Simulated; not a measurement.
Series: larger H-ended C nanodots, all fragments of the diamond lattice (diamondoids). Isolated molecules, 0 K electronic values unless said otherwise. Each species was relaxed from one start; no search for lower structures was made at this level. Strings in code marks are SMILES.

Method: PBE-D3(BJ)/def2-SVP.

| species | HOMO–LUMO gap (eV) | dipole moment (D) |
|---|---|---|
| C10H16 nanodot `C1C2CC3CC1CC(C2)C3` | 6.91 | 0.00 |
| C26H32 nanodot `C1C2CC34CC5CC67CC8CC1(C36)C1C3(C2)CC2CC1(C8)C7C(C5)(C2)C43` | 6.15 | 0.00 |
| C35H36 nanodot (tetrahedral, centred on a C atom) | 5.67 | 0.00 |
